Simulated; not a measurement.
Results of a calculation; reference values are marked as such.
All-electron atom: Cs+ in [Kr] 4d10 5s2 5p5.5 5d0.5 (fractional occupations, a model configuration). Level of theory: Dirac Kohn-Sham, PBE, spin-unpolarised, spherical densities, finite nucleus; open shells are shared between the two j in proportion to 2j + 1; Fermi nuclear charge, rms radius 4.8041 fm (a radial shooting solver on a logarithmic mesh with Libxc functionals).

Radial electron density D(r) = 4 pi r^2 rho(r):

```
   r/bohr * D(r) (the largest magnitude, 93.3, reaches the edge; | marks zero)
 0.003137 |        *
 0.003652 |          *
 0.004285 |            *
 0.004989 |               *
 0.005808 |                   *
 0.006815 |                       *
 0.007934 |                           *
 0.009237 |                               *
  0.01075 |                                   *
  0.01262 |                                      *
  0.01469 |                                         *
   0.0171 |                                          *
  0.01991 |                                          *
  0.02336 |                                         *
   0.0272 |                                       *
  0.03166 |                                     *
  0.03686 |                                     *
  0.04326 |                                      *
  0.05036 |                                          *
  0.05863 |                                               *
   0.0688 |                                                    *
  0.08009 |                                                      *
  0.09324 |                                                    *
   0.1085 |                                               *
   0.1274 |                                         *
   0.1483 |                                       *
   0.1726 |                                        *
    0.201 |                                            *
   0.2358 |                                              *
   0.2746 |                                          *
   0.3196 |                                *
   0.3751 |                     *
   0.4367 |                *
   0.5084 |               *
   0.5918 |                 *
   0.6945 |                 *
   0.8085 |              *
   0.9412 |          *
    1.096 |      *
    1.286 |    *
    1.497 |   *
    1.743 |  *
    2.029 |  *
    2.381 | *
    2.772 |*
    3.227 |*
    3.786 *
    4.408 *
    5.132 *
    5.974 *
    7.011 *
    8.161 *
    9.501 *
    11.06 *
```

D(r) has 4 maxima, at r = 0.0184, 0.0807, 0.230, 0.651 bohr, and minima at 0.0357, 0.152, 0.477 bohr, inside which lie 2.03, 11.22, 28.97 electrons.

Cost: the run behind this took 0.22 s (wall time) on one thread (processor not recorded).
